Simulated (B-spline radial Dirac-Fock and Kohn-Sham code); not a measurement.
# Compton profile of Mc

System: neutral moscovium in the configuration [Rn] 5f14 6d10 7s1 7p4 (not the ground configuration).

Level of theory: the impulse approximation on Dirac-Fock orbitals of the configuration average with a finite nucleus; a radial atomic solver. pz is in atomic units of momentum; subshell profiles are per electron, for a selection of subshells; open shells are spread over both j values by their weights.

```tsv
pz	J total	J 3p3/2	J 6s1/2	J 6d5/2	J 7p3/2
0	13.46	0.0286	0.307	0.254	0.891
0.1	13.42	0.0286	0.305	0.254	0.889
0.2	13.24	0.0286	0.300	0.254	0.856
0.3	12.83	0.0286	0.292	0.254	0.761
0.4	12.22	0.0286	0.281	0.253	0.610
0.5	11.53	0.0286	0.268	0.253	0.444
0.6	10.87	0.0286	0.253	0.251	0.297
0.8	9.841	0.0286	0.218	0.245	0.112
1	9.130	0.0286	0.181	0.231	0.0395
1.2	8.561	0.0286	0.145	0.209	0.0201
1.4	8.018	0.0286	0.113	0.182	0.0173
1.6	7.469	0.0286	0.0865	0.152	0.0172
1.8	6.929	0.0286	0.0660	0.122	0.0159
2	6.422	0.0286	0.0514	0.0940	0.0133
2.5	5.411	0.0286	0.0350	0.0435	0.00638
3	4.758	0.0285	0.0329	0.0185	0.00258
4	3.928	0.0284	0.0281	0.00750	0.00137
5	3.186	0.0281	0.0152	0.00710	0.00114
7	2.062	0.0269	0.00495	0.00278	0.000270
10	1.356	0.0233	0.00340	0.000708	0.000161
15	0.7604	0.0143	0.000686	0.000397	3.07e-05
20	0.4504	0.00663	0.000521	9.12e-05	2.03e-05
30	0.1911	0.00151	7.23e-05	5.74e-05	4.99e-06
40	0.09630	0.00129	5.99e-05	2.82e-05	1.53e-06
60	0.03334	0.000731	1.27e-05	3.68e-06	1.08e-06
100	0.008782	9.67e-05	1.80e-06	< 1e-6	< 1e-6
```

J(0) = 13.46. The 7p3/2 subshell gives the largest part, 18 %.

Mean momentum ⟨p⟩ by subshell (a.u.): 1s1/2 190, 2s1/2 66.8, 2p1/2 85.1, 2p3/2 54.1, 3s1/2 30.7, 3p1/2 36.4, 3p3/2 27.4, 3d3/2 32.8, 3d5/2 30.8, 4s1/2 16.4, 4p1/2 18.6, 4p3/2 15.0, 4d3/2 17.0, 4d5/2 16.2, 4f5/2 18.2, 4f7/2 17.8, 5s1/2 8.90, 5p1/2 9.69, 5p3/2 7.99, 5d3/2 8.48, 5d5/2 8.08, 5f5/2 7.92, 5f7/2 7.73, 6s1/2 4.32, 6p1/2 4.51, 6p3/2 3.49, 6d3/2 3.16, 6d5/2 2.93, 7s1/2 1.55, 7p1/2 1.42, 7p3/2 0.901.

Values without a named source are computed, but for edge energies of neutral atoms, which are taken from tables.
